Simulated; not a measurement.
## Nudged elastic band run: TiB$_{9}$N$_{9}$

input.yaml

```yaml
crystal:
  lattice:
    - [7.53, 0.0, 0.0]
    - [-3.765, 6.521171, 0.0]
    - [0.0, 0.0, 11.0]
  atoms:
    - { symbol: B, position: [0.00287581, -0.00409214, 0.09321426] }
    - { symbol: "N", position: [0.22650167, 0.10546336, 0.09444817] }
    - { symbol: B, position: [0.0038349, 0.32753216, 0.09015744] }
    - { symbol: "N", position: [0.22651737, 0.43888792, 0.09413073] }
    - { symbol: B, position: [0.00283657, 0.65817453, 0.09316334] }
    - { symbol: "N", position: [0.22648829, 0.77229549, 0.09451078] }
    - { symbol: B, position: [0.34059987, -0.0040566, 0.09316438] }
    - { symbol: "N", position: [0.56140788, 0.10632231, 0.08865358] }
    - { symbol: B, position: [0.33833148, 0.32911524, 0.09493404] }
    - { symbol: "N", position: [0.55990605, 0.43888015, 0.09409691] }
    - { symbol: B, position: [0.3383286, 0.66045366, 0.09502465] }
    - { symbol: "N", position: [0.55989471, 0.77226485, 0.09414745] }
    - { symbol: B, position: [0.67124735, -0.00505339, 0.09016683] }
    - { symbol: "N", position: [0.89246506, 0.1063144, 0.08869466] }
    - { symbol: B, position: [0.67124346, 0.32753895, 0.09014366] }
    - { symbol: "N", position: [0.89245761, 0.43736809, 0.08863981] }
    - { symbol: B, position: [0.66966755, 0.66045263, 0.09494659] }
    - { symbol: "N", position: [0.89332018, 0.77228213, 0.09445205] }
    - { symbol: Ti, position: [0.1157226, 0.88290354, 0.27512898], spin: 1.86 }
magnetization:
  spin_polarized: true
basis:
  ecutwfc: 420.0
kpoints:
  mp_grid: { grid: [2, 2, 1] }
hamiltonian:
  xc: pbe
  dispersion: d3bj
scf:
  occupations: { method: gaussian, width: 0.02 }
  lower_state_search: "off"
neb:
  images: 5
  f_tol: 0.05
  initial_path: idpp
  max_iterations: 36
  final_atoms:
    - { symbol: B, position: [0.00458068, -0.00505339, 0.09016683] }
    - { symbol: "N", position: [0.22579839, 0.1063144, 0.08869466] }
    - { symbol: B, position: [0.00457679, 0.32753895, 0.09014366] }
    - { symbol: "N", position: [0.22579094, 0.43736809, 0.08863981] }
    - { symbol: B, position: [0.00300088, 0.66045263, 0.09494659] }
    - { symbol: "N", position: [0.22665351, 0.77228213, 0.09445205] }
    - { symbol: B, position: [0.33620914, -0.00409214, 0.09321426] }
    - { symbol: "N", position: [0.559835, 0.10546336, 0.09444817] }
    - { symbol: B, position: [0.33716823, 0.32753216, 0.09015744] }
    - { symbol: "N", position: [0.5598507, 0.43888792, 0.09413073] }
    - { symbol: B, position: [0.3361699, 0.65817453, 0.09316334] }
    - { symbol: "N", position: [0.55982162, 0.77229549, 0.09451078] }
    - { symbol: B, position: [0.6739332, -0.0040566, 0.09316438] }
    - { symbol: "N", position: [0.89474121, 0.10632231, 0.08865358] }
    - { symbol: B, position: [0.67166481, 0.32911524, 0.09493404] }
    - { symbol: "N", position: [0.89323938, 0.43888015, 0.09409691] }
    - { symbol: B, position: [0.67166193, 0.66045366, 0.09502465] }
    - { symbol: "N", position: [0.89322804, 0.77226485, 0.09414745] }
    - { symbol: Ti, position: [0.44905593, 0.88290354, 0.27512898] }
  order_check: true
```

Run as:

```bash
$ dft run input.yaml --threads 2 --pin off --max-ram 5120MiB --backend cpu --events-out ev --progress --plain --runs-dir out
```

Output, in part (warnings, iteration lines):

```
NEB end point (image 0): max|allowed force component| = 3.938e-3 eV/Å (the criterion of neb.relax_end_points is 1.000e-2)
NEB end point (image 6): max|allowed force component| = 3.938e-3 eV/Å (the criterion of neb.relax_end_points is 1.000e-2)
NEB iter   1: max|band force component| = 7.483e-1 eV/Å  barrier→ = 0.3010 eV  barrier← = 0.3010 eV  Δτ_max = 0.1081 Å  (118 SCF iters)
NEB iter   2: max|band force component| = 1.974e-1 eV/Å  barrier→ = 0.2505 eV  barrier← = 0.2505 eV  CI = image 3  Δτ_max = 0.1999 Å  (58 SCF iters)
NEB iter   3: max|band force component| = 2.492e-1 eV/Å  barrier→ = 0.2309 eV  barrier← = 0.2309 eV  CI = image 3  Δτ_max = 0.0999 Å  (62 SCF iters)
NEB iter   4: max|band force component| = 9.953e-2 eV/Å  barrier→ = 0.2194 eV  barrier← = 0.2194 eV  CI = image 3  Δτ_max = 0.1999 Å  (57 SCF iters)
NEB iter   5: max|band force component| = 1.240e-1 eV/Å  barrier→ = 0.2133 eV  barrier← = 0.2133 eV  CI = image 3  Δτ_max = 0.0390 Å  (66 SCF iters)
NEB iter   6: max|band force component| = 8.258e-2 eV/Å  barrier→ = 0.2108 eV  barrier← = 0.2108 eV  CI = image 3  Δτ_max = 0.0747 Å  (64 SCF iters)
NEB iter   7: max|band force component| = 1.350e-1 eV/Å  barrier→ = 0.2105 eV  barrier← = 0.2105 eV  CI = image 3  Δτ_max = 0.0322 Å  (71 SCF iters)
NEB iter   8: max|band force component| = 2.485e-2 eV/Å  barrier→ = 0.2103 eV  barrier← = 0.2103 eV  CI = image 3  CI's point: of a kind that is not told: the force calls were inconclusive, a negative curvature could not be distinguished from the path's own, the only one lies far off the path, or fixed occupations may fill a level only in part  Δτ_max = 0.0000 Å  (791 SCF iters)
```

The run converged. By the program's own check the climbing image is of a kind that is not told: the force calls were inconclusive, a negative curvature could not be distinguished from the path's own, the only one lies far off the path, or fixed occupations may fill a level only in part (lowest curvatures found: -0.49 and -0.04 eV/Å²). Limits of this set-up: coarse k mesh, slab without dipole correction, a typed lattice constant that wasn't relaxed here.

Final band (atoms are numbered from 1 in the order of the input):

```
image  path coordinate (Å)  energy (eV)  B1–Ti19 (Å)  N2–Ti19 (Å)  B5–Ti19 (Å)
    0                 0.00        0.000         2.48         2.46         2.48
    1                 0.45        0.073         2.82         2.66         2.49
    2                 0.90        0.184         3.21         2.95         2.55
    3                 1.36        0.210         3.63         3.27         2.76
    4                 1.82        0.186         3.83         3.33         2.95
    5                 2.28        0.074         4.06         3.42         3.22
    6                 2.75        0.000         4.34         3.56         3.52
```

The run took 17 min on 2 threads of Arm Neoverse V2, with other jobs on the host, peak memory 2 GiB.
